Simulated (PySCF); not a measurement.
## Distorted geometries of [RaCl3]−

[RaCl3]− (singlet). PySCF 2.14.0, RKS PBE, Ra CRENBL with ECP78, Cl def2-SVP; non-relativistic Hamiltonian with scalar-relativistic core potentials where named; density fitting; no spin-orbit coupling. Relaxed geometry:

```xyz
4

Ra    0.0000    0.0000    0.0000
Cl    2.9326    0.0000    0.0000
Cl   -1.4663    2.5397    0.0000
Cl   -1.4663   -2.5397    0.0000
```

Q: Order these distorted geometries by energy above the relaxed one, lowest first.
A.
```xyz
4

Ra   -0.0265    0.0107   -0.0052
Cl    2.9539   -0.0254   -0.0319
Cl   -1.4820    2.5677    0.0257
Cl   -1.4455   -2.5531    0.0114
```
B.
```xyz
4

Ra    0.0494    0.1616   -0.0779
Cl    3.0111   -0.2163   -0.0583
Cl   -1.6072    2.5772   -0.0463
Cl   -1.4533   -2.5225    0.1825
```
C.
```xyz
4

Ra    0.0524   -0.0529   -0.0006
Cl    2.9316   -0.0328   -0.0986
Cl   -1.6420    2.6777   -0.0161
Cl   -1.3421   -2.5920    0.1153
```

A: A (0.01 eV), B (0.09 eV), C (0.15 eV).

Q: Which forces (eV/Å) act in the one that lies 0.15 eV up?

A: 
```
Ra  -0.70  0.90 -0.01
Cl   0.23 -0.02 -0.01
Cl   0.48 -0.76  0.00
Cl  -0.02 -0.12  0.02
```
Forces carry noise of the integration grid, about 0.01 to 0.03 eV/Å.

No frequency check is given that shows the relaxed geometry to be a minimum.

Time and hardware: 4 timed runs behind this (inputs of 4 atoms) needed 2.5 to 9.2 s of wall time each, on 2 threads of Arm Neoverse V1. The hosts were shared, so the times are rough.
